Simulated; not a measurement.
Reactions of CH7AlGeO, SMILES `[OH][AlH][CH2][GeH3]`.

Program: an electronic-structure code. Geometries: PBE0-D4/def2-TZVP. ΔE: electronic, gas phase. CCSD(T)/CBS is the MP2 limit (def2-TZVPP, def2-QZVPP) plus CCSD(T) − MP2 in def2-TZVPP, frozen cores. This one scheme is used for every species. Functionals use def2-TZVPP. For Ge outer-core shells are correlated without core-valence functions, which leaves a few kJ/mol of doubt a bond. Scalar relativity is left out up to krypton. One conformer a species, not always the lowest.

| reaction | CCSD(T)/CBS(def2) (eV) |
| --- | --- |
| `[OH][AlH][CH2][GeH3]` + `BO` → `B[O][AlH][OH]` + `[CH3][GeH3]` | -1.33 |
| `[OH][AlH][CH2][GeH3]` → `[GeH2]` + `[CH3][AlH][OH]` | 1.73 |
| `[OH][AlH][CH2][GeH3]` + H₂ → `[AlH2][CH2][GeH3]` + H₂O | 1.29 |
| `[OH][AlH][CH2][GeH3]` + CH₄ → `[CH3][AlH][CH2][GeH3]` + H₂O | 1.53 |
| `[OH][AlH][CH2][GeH3]` + `CSC#N` → `N#C[S][GeH3]` + `C[CH2][AlH][OH]` | -0.33 |
| `[OH][AlH][CH2][GeH3]` + H–F → `[F][GeH3]` + `[CH3][AlH][OH]` | ? |
| `[OH][AlH][CH2][GeH3]` + `N[SiH3]` → `[OH][AlH][NH][SiH3]` + `[CH3][GeH3]` | ? |
| `[OH][AlH][CH2][GeH3]` + H₂O → `[OH][AlH][OH]` + `[CH3][GeH3]` | ? |
| `[OH][AlH][CH2][GeH3]` → `C[O][AlH][GeH3]` | 0.76 |
| `[OH][AlH][CH2][GeH3]` + `C#CS` → `[OH][AlH][C]#CS` + `[CH3][GeH3]` | -0.65 |

(1) Fill in the missing values. (An estimate is asked.)

Largest T1 diagnostic: 0.014, for `[OH][AlH][C]#CS`.

Results:

(1) The calculation gave: `[OH][AlH][CH2][GeH3]` + H–F → `[F][GeH3]` + `[CH3][AlH][OH]`: -0.52 eV; `[OH][AlH][CH2][GeH3]` + `N[SiH3]` → `[OH][AlH][NH][SiH3]` + `[CH3][GeH3]`: -0.97 eV; `[OH][AlH][CH2][GeH3]` + H₂O → `[OH][AlH][OH]` + `[CH3][GeH3]`: -1.31 eV.

Wall times of runs on species here (2 to 13 atoms): PBE0-D4/def2-TZVPP single point (22 runs), 0.05 to 4.4 s each; PBE0-D4/def2-TZVP relaxation (22 runs), 0.15 s to 2.3 min each; MP2/def2-QZVPP single point (13 runs), 8.5 to 34 s each; PBE0-D4/def2-TZVP vibrational analysis (20 runs), 0.15 s to 2.7 min each. They ran on 2 to 4 threads of various AMD EPYC, Arm Neoverse and Intel Xeon processors (where recorded). Some hosts were shared with other jobs. The program was a development build.
